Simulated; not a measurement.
Th LXXXIII, configuration [He] 2s2 2p4.

Method: scalar-relativistic Kohn-Sham, PBE, spin-unpolarised, spherical densities, point nucleus; computed with a radial shooting solver on a logarithmic mesh with Libxc functionals.

Energy parts (eV):
total: -417758.17
kinetic: 522451.38
electron-nucleus: -955578.12
Hartree: 19327.20
exchange-correlation: -3958.63

Orbitals (lengths in bohr, moments of r in powers of bohr):
orbital  occ.  eigenvalue (eV)      <r^2>
1s          2        -119440.6  0.0002768
2s          2        -28951.60   0.003985
2p          4        -25693.17   0.003467

The highest occupied level is 2p at -25693 eV. Summed over all electrons, <r^2> = 0.02239 bohr^2, which gives a Langevin (diamagnetic) susceptibility term of -0.0177 x 10^-6 cm^3/mol. The density falls to 0.001 e/bohr^3 at r = 0.25 bohr. For comparison, the ionisation energy in NIST's Atomic Spectra Database is 24940 eV (theoretical). In exact Kohn-Sham theory the highest level is minus the ionisation energy, but local and semilocal functionals leave it too shallow, through self-interaction and a potential that decays too fast; potentials with the right tail come closer.

Beside tabulated values, note that spin-unpolarised runs miss the spin-polarisation part of the exchange energy of open shells, and scalar-relativistic runs lack spin-orbit coupling.

The run behind this took 0.05 s (wall time) on one thread (processor not recorded).
